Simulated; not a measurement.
Abridged output of a molecular run:

```
Functional definition: HF
2330 factors; integrals over basis functions are off by at most 1.5e-3 eV
mean field evaluation 1: about -14551.3476 eV, gradient 5.4e1 eV
mean field evaluation 2: about -14551.6541 eV, gradient 5.4e1 eV
mean field evaluation 4: about -14558.8969 eV, gradient 7.7e0 eV
mean field evaluation 8: about -14559.0605 eV, gradient 4.9e-1 eV
mean field -14559.06232220 eV, -535.0356718538 hartree, gradient 1.0e-5 eV, S^2 0.000000; 0 other end points of the search recorded, 0 dependent functions left out; unrestricted orbitals would lower it
12 core orbitals not correlated: weight in the atoms' cores, before any rotation towards them, 1.000 or more for the frozen orbitals, at most 0.000 for the correlated occupied ones
reference -14559.06232220 eV, -535.0356718538 hartree; 32, 32 occupied and 184, 184 virtual orbitals, 2330 factors
second order -46.18354009 eV of doubles, -0.00000000 eV of singles
cycle   1  -46.65376706 eV  change   -4.7e-1 eV  update   1.7e-1
cycle   2  -47.90234022 eV  change    -1.2e0 eV  update   5.1e-2
cycle   3  -48.21950317 eV  change   -3.2e-1 eV  update   2.6e-2
cycle   4  -48.21646866 eV  change    3.0e-3 eV  update   7.5e-3
cycle   5  -48.21531552 eV  change    1.2e-3 eV  update   3.9e-3
cycle   6  -48.21656224 eV  change   -1.2e-3 eV  update   1.3e-3
cycle   7  -48.21584912 eV  change    7.1e-4 eV  update   6.0e-4
cycle   8  -48.21563542 eV  change    2.1e-4 eV  update   2.0e-4
cycle   9  -48.21570344 eV  change   -6.8e-5 eV  update   7.8e-5
cycle  10  -48.21573287 eV  change   -2.9e-5 eV  update   2.6e-5
perturbative correction -1.86553464 eV, -0.0685571334 hartree
Total energy: -14609.14358970 eV, -536.8761244883 hartree
```

Its atoms:

```xyz
24

C    -0.904   -2.707   -0.724
C    -0.714   -1.862    0.533
C    -2.031   -1.696    1.287
C    -0.092   -0.527    0.211
C     1.148   -0.177    0.737
C     1.730    1.045    0.450
C     1.072    1.949   -0.377
C     1.642    3.267   -0.719
O     1.114    4.084   -1.429
O     2.843    3.489   -0.151
C    -0.169    1.611   -0.909
C    -0.741    0.389   -0.617
H    -1.303   -3.691   -0.466
H     0.040   -2.847   -1.254
H    -1.608   -2.233   -1.413
H    -0.015   -2.390    1.190
H    -1.894   -1.112    2.200
H    -2.440   -2.671    1.562
H    -2.775   -1.184    0.672
H     1.665   -0.879    1.383
H     2.695    1.303    0.867
H     3.115    4.370   -0.440
H    -0.669    2.326   -1.552
H    -1.708    0.143   -1.040
```

**Question.** Which basis set was used?
A. def2-QZVPP
B. def2-TZVPPD
C. cc-pV(T+d)Z
D. def2-SVP

**Answer.** D. It gives 228 functions.

**Question.** Write the keys of the input that set method, charge and spin (a neutral closed shell needs none for the last two).

**Answer.** 
```yaml
correlation: {method: ccsd_t}
```

Wall time of a run on this molecule (24 atoms): CCSD(T)/def2-SVP single point, 8 s. It ran on one NVIDIA H100 GPU, with 4 threads of AMD EPYC 7R13. The host and GPU were shared with other jobs. The program was a development build.
